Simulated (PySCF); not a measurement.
**Ti(III): trigonal planar complexes compared**

All values are computed with PySCF: state-averaged CASSCF of the d shell with SC-NEVPT2, spin-free X2C, triple-zeta basis on the metal and double-zeta on the ligands, mean-field spin-orbit coupling; model geometries with bond lengths from ionic radii.

```csv
complex,point group,M–L / Å,L–M–L / °,solvent
Ti(CN)3,D3h,1.89,120,none
TiF3,D3h,1.79,120,none
TiBr3,D3h,2.35,120,none
TiCl3,D3h,2.20,120,none
```

For Ti(CN)3 the d shell alone is too small an active space: its values show what this model gives and aren't sound predictions.

(1) Rank by the spin-orbit constant ζ, lowest first.
A. TiBr3
B. TiF3
C. TiCl3
D. Ti(CN)3

(2) What are the ground states and moments?

The trigonal planar shape is imposed. Real complexes may take another, with another ground state.

Results:

(1) A (76 cm⁻¹), D (99 cm⁻¹), C (112 cm⁻¹), B (121 cm⁻¹).

(2) 
```csv
complex,shell,ground state (NEVPT2),total orbital splitting (CASSCF fit) / cm⁻¹,μeff(300 K) / μB
Ti(CN)3,d1,2A1',14107,2.07
TiF3,d1,2A1',19231,1.77
TiBr3,d1,2A1',11932,1.80
TiCl3,d1,2A1',13357,1.78
```

Run times: 4 timed runs behind this (inputs of 4 to 7 atoms) took 3.4 to 26 s of wall time each, on one thread of Arm Neoverse V1 or Intel Xeon Platinum 8488C. The hosts were shared, so the times are rough.
